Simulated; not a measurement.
A set of 12 reactions (group exchange), with CCSD(T)/CBS values in kJ/mol:

| reaction | ΔE |
| --- | --- |
| `N=[C]([SiH3])[GeH3]` + `[Cl][InH][Cl]` → `[Cl][In]([Cl])[GeH3]` + `N=C[SiH3]` | -82.3 |
| `CCBNC` + `C[CH](C)[GeH3]` → `CC[BH][GeH3]` + `CNC(C)C` | 192.3 |
| `[SiH3]OC[TeH]` + `FC[SiH3]` → `FC([SiH3])[TeH]` + `CO[SiH3]` | -2.9 |
| `CCCCCCCCCCCC` + `CC#CCC` → `CCC#CCCCCC` + `CCCCCCCC` | -7.7 |
| `C[C](=O)[InH2]` + `C=C([SiH3])[SiH3]` → `CC=C([SiH3])[SiH3]` + `O=[CH][InH2]` | 30.1 |
| `CB([SiH3])Cl` + `CF` → `CB([SiH3])CF` + HCl | 94.9 |
| `F[SiH2]C1=C[SiH2]1` + `COC(C)=O` → `CC(=O)O[SiH2]F` + `CC1=C[SiH2]1` | -134.3 |
| `S/C=[N]/[GeH2][Cl]` + `C#C` → `C#[C][GeH2][Cl]` + `N=CS` | -2.7 |
| `NN[SiH3]` + `CC#CO` → `OC#CC[SiH3]` + `NN` | 43.5 |
| `OB(F)[SiH2]Br` + `FCCF` → `OB(F)CF` + `FC[SiH2]Br` | -23.4 |
| `N[Si@H](O)N[Si@@H](N)F` + `C=S` → `N[SiH](O)C=S` + `N[SiH](N)F` | 79.9 |
| `[SiH3][O][In]([Cl])[O][SiH3]` + `CBCl` → `CB([SiH3])Cl` + `[OH][In]([Cl])[O][SiH3]` | 120.2 |

Isolated molecules relaxed with PBE0-D4/def2-TZVP; ΔE leaves out vibrations. CCSD(T)/CBS adds triple-zeta CCSD(T) − MP2 to the extrapolated MP2 energy (def2 sets, frozen cores). This one scheme is used for every species. DFT in def2-TZVPP. B3LYP here is the variant with VWN-RPA as its local correlation; programs differ in this. def2 core potentials past Kr. For Br, Ge, In, Te outer-core shells are correlated without core-valence functions, which leaves a few kJ/mol of doubt a bond. Scalar relativity is left out up to krypton. Each species was taken in one conformer, which may not be the lowest.

Question: Give the mean, mean absolute and largest difference (level minus CCSD(T)/CBS, kJ/mol) for: PBE-D4, PBE0-D4, ωB97X-V, ωB97M-V, B2PLYP, PBE, r2SCAN, PBE0, B3LYP, HF/def2-TZVPP, CCSD/def2-TZVPP, CCSD(T)/def2-TZVPP, HF/def2-QZVPP, MP2/def2-QZVPP. (Estimate.)

Answer: The calculation gave: 
```tsv
level	mean	mean absolute	largest
PBE-D4	-2.0	5.4	-27.8
PBE0-D4	-1.8	3.7	-16.0
ωB97X-V	-0.2	2.4	-5.8
ωB97M-V	-0.3	1.6	-3.6
B2PLYP	0.4	2.7	-7.9
PBE	-3.3	6.1	-26.9
r2SCAN	-1.0	1.8	-7.8
PBE0	-2.9	4.6	-15.3
B3LYP	-1.0	3.6	-13.1
HF/def2-TZVPP	0.8	7.7	33.1
CCSD/def2-TZVPP	0.1	1.9	5.8
CCSD(T)/def2-TZVPP	0.7	1.7	4.4
HF/def2-QZVPP	0.9	8.0	35.6
MP2/def2-QZVPP	1.2	3.1	8.6
```

The largest T1 diagnostic in the set is 0.018, for `C[C](=O)[InH2]` (customary mark 0.02).

CCSD(T)/CBS is a level of theory with its own doubt, and the functionals carry their triple-zeta basis error, so these figures describe this set and don't rank the functionals.

Wall-clock times of runs on species here (2 to 38 atoms): PBE-D4/def2-TZVPP single point (47 runs), 0.25 to 17 s each on 2 to 11 threads, plus one NVIDIA H100 GPU for 4 of the runs; B97M-V/def2-TZVPP single point (37 runs), 0.7 to 31 s each on 2 to 11 threads, plus one NVIDIA H100 GPU for 3 of the runs; MP2/def2-QZVPP single point (41 runs), 4.6 to 53 s each on 2 to 11 threads, plus one NVIDIA H100 GPU for 6 of the runs; PBE0-D4/def2-TZVP vibrational analysis (33 runs), 1.5 s to 12 min each on 2 to 4 threads. They ran on various AMD EPYC, Arm Neoverse and Intel Xeon processors (where recorded). Some hosts and some GPUs were shared with other jobs. The program was a development build.
